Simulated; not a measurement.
`C#[C][Al]([NH2])[F]` + `[SH][GaH][SH]` → `C#[C][AlH][F]` + `[NH2][Ga]([SH])[SH]`  (redistribution)

Program: an electronic-structure code. Geometries: PBE0-D4/def2-TZVP. ΔE: electronic, gas phase. CBS: MP2 limit from def2 TZ/QZ plus the TZ coupled-cluster correction, frozen cores. Functionals use def2-TZVPP. For Ga outer-core shells are correlated without core-valence functions, which leaves a few kJ/mol of doubt a bond. Scalar relativity is left out up to krypton. One conformer a species, not always the lowest.

```
         level  ΔE (kJ/mol)
       ωB97X-V         61.5
      PBE-QIDH         62.1
         BHLYP         67.1
       LC-ωPBE         62.8
   HF/def2-SVP         62.4
 HF/def2-TZVPP         63.3
  HF/CBS(def2)         63.7
CCSD/CBS(def2)         60.9
```

Q: What does CCSD(T)/CBS give? (Best estimate.)

A: Computed: +60.0 kJ/mol. The listed levels differ from it by 1.5, 2.1, 7.1, 2.8, 2.4, 3.3, 3.7, 0.9 kJ/mol.

Largest T1 diagnostic among the species: 0.013.

Leaving LDA and LC-ωPBE aside and taking each functional with its dispersion term where it has one, the values, not all of them listed here, spread over 6.9 kJ/mol, from ωB97X-V to r2SCAN-D4.

CCSD(T)/CBS has its own doubt, a few kJ/mol and more with outer-core shells, so smaller differences from it don't rank the levels.

Wall-clock times of runs on species here (6 to 8 atoms): PBE0-D4/def2-TZVPP single point (4 runs), 1.8 to 3.8 s each; PBE0-D4/def2-TZVP vibrational analysis (4 runs), 58 s to 2.2 min each. They ran on 2 to 4 threads of Arm Neoverse V2 (where recorded). Some hosts were shared, so the times are rough. The program was a development build.
